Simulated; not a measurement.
Coupled-cluster diagnostics for WCp2(C2H2) (C₁₂H₁₂W).

Geometry of the singlet (PBE-D4/def2-SVP):

```xyz
25

W    -0.041   -0.125    0.064
C     1.783    1.214   -0.218
C     2.120   -0.093   -0.745
C     2.151   -0.982    0.377
C     1.803   -0.259    1.555
C     1.542    1.105    1.207
H     1.764    2.143   -0.794
H     2.422   -0.331   -1.771
H     2.343   -2.059    0.329
H     1.685   -0.694    2.553
H     1.334    1.925    1.903
C    -0.848    1.580   -1.219
C    -1.633    1.545   -0.001
C    -2.372    0.319   -0.035
C    -2.024   -0.403   -1.214
C    -1.055    0.348   -1.954
H    -0.237    2.421   -1.554
H    -1.744    2.350    0.733
H    -3.044   -0.040    0.752
H    -2.386   -1.403   -1.474
H    -0.657    0.098   -2.944
C    -0.463   -2.201    0.420
C    -0.783   -1.538    1.502
H    -0.459   -3.225    0.015
H    -1.198   -1.697    2.509
```

In the def2 sets W takes a core potential; there is no spin–orbit coupling. Correlated methods freeze 12 core orbitals; core or outer-core shells of W are correlated, in sets that lack core-valence functions.

Q: Estimate the CCSD(T) correlation energy, the shares of MP2 and (T), T1 and the reference's ⟨S²⟩ for: charge 0, singlet, own geometry in def2-SVP; and the rough time on 2 threads of AMD EPYC 7R13 on a shared host and a share (18 GiB) of an NVIDIA H100 80GB HBM3.

A: 
| state | basis | correlation (eV) | MP2 share (%) | (T) share (%) | T1 | ⟨S²⟩ (pure) | wall time |
| --- | --- | --- | --- | --- | --- | --- | --- |
| charge 0, singlet, own geometry | def2-SVP | -58.220 | 95.4 | 5.0 | 0.017 | 0.00 (0.00) | 8.5 s |
Customary marks for T1 are 0.02 (closed shells), 0.045 (open shells) and about 0.05 (3d metals). T1 stays under 0.02 throughout.
